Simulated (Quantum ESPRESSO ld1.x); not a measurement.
The neptunium ion Np35+, 58 electrons, occupied as [Kr] 4d10 4f12. All-electron calculation, Dirac Kohn-Sham, LDA (Slater exchange, Perdew-Zunger correlation), spin-unpolarised, spherical densities, point nucleus; open shells are shared between the two j in proportion to 2j + 1. Program: ld1.x of Quantum ESPRESSO 7.5.

Normalised radial functions P(r) = r R(r) (large component), r in bohr:

r	4d3/2	4f7/2
0.0009912	0.0002	0.0000
0.001421	0.0004	0.0000
0.002053	0.0008	0.0000
0.002942	0.0019	0.0000
0.004217	0.0043	0.0000
0.006093	0.0102	0.0001
0.008733	0.0239	0.0002
0.01262	0.0564	0.0009
0.01809	0.1267	0.0033
0.02613	0.2737	0.0118
0.03746	0.5304	0.0385
0.05369	0.8898	0.1153
0.07757	1.1835	0.3114
0.1112	0.9840	0.6995
0.1606	-0.0684	1.2873
0.2302	-1.4482	1.7798
0.3327	-1.9351	1.7415
0.4768	-1.1851	1.0999
0.6835	-0.3249	0.3805
0.9875	-0.0285	0.0512

4d3/2: eigenvalue -1854.3 eV, 1 radial node at r = 0.158 bohr, <r> = 0.333 bohr, 90 % of the charge inside 0.491 bohr. 4f7/2: eigenvalue -1459.7 eV, 0 radial nodes, <r> = 0.327 bohr, 90 % of the charge inside 0.496 bohr.

The run behind this took 1.2 s (wall time) on one thread (processor not recorded).
